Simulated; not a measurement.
Ac III, configuration [Rn] 7s1 (the NIST ground configuration). All-electron calculation, Dirac Kohn-Sham, BP86, spin-unpolarised, spherical densities, point nucleus. Program: a radial shooting solver on a logarithmic mesh with Libxc functionals.

Normalised radial functions P(r) = r R(r) (large component), r in bohr:

```
   r/bohr * 5d5/2, o 7s1/2 (the largest magnitude, 1.16, reaches the edge; | marks zero, & curves that meet)
0.0006636                             &
0.0007726                             &
0.0009066                             *o
 0.001064                             *o
 0.001239                             *o
 0.001453                             *o
 0.001706                             *o
 0.001986                             *o
  0.00233                             *o
 0.002735                             *o
 0.003209                             *o
 0.003736                             *o
 0.004384                             *o
 0.005145                             *o
 0.005989                             *o
 0.007029                             *o
 0.008248                             *o
 0.009602                             *o
  0.01127                             *o
  0.01322                             &
  0.01539                             o*
  0.01807                             o*
   0.0212                            o|*
  0.02468                            o| *
  0.02896                            o| *
  0.03399                           o |  *
  0.03957                           o |   *
  0.04643                           o |     *
  0.05449                            o|      *
  0.06343                             o       *
  0.07444                             |o        *
  0.08735                             | o       *
   0.1025                             | o       *
   0.1193                             | o     *
     0.14                             | o  *
   0.1643                             &
   0.1913                        *   o|
   0.2245                   *      o  |
   0.2635               *          o  |
   0.3067              *           o  |
     0.36                  *         o|
   0.4224                        *    | o
   0.4918                             |   &
   0.5771                             |    o        *
   0.6772                             |   o                 *
   0.7884                             |o                         *
   0.9252                          o  |                          *
    1.086                      o      |                       *
    1.264                     o       |                  *
    1.483                       o     |            *
    1.741                           o |       *
    2.026                             |  o*
    2.378                             | *     o
    2.791                             |*           o
    3.275                             *              o
    3.812                             *             o
    4.474                             *          o
     5.25                             *       o
    6.112                             *    o
    7.172                             * o
    8.417                             *o
    9.798                             &
     11.5                             &
```

5d5/2: eigenvalue -91.403 eV, 2 radial nodes at r = 0.166, 0.458 bohr, <r> = 0.974 bohr, 90 % of the charge inside 1.42 bohr. 7s1/2: eigenvalue -14.840 eV, 6 radial nodes at r = 0.0163, 0.0666, 0.171, 0.377, 0.812, 1.88 bohr, <r> = 3.69 bohr, 90 % of the charge inside 5.20 bohr.

Time and hardware: the calculation behind this took 0.25 s (wall time) on one thread (processor not recorded).
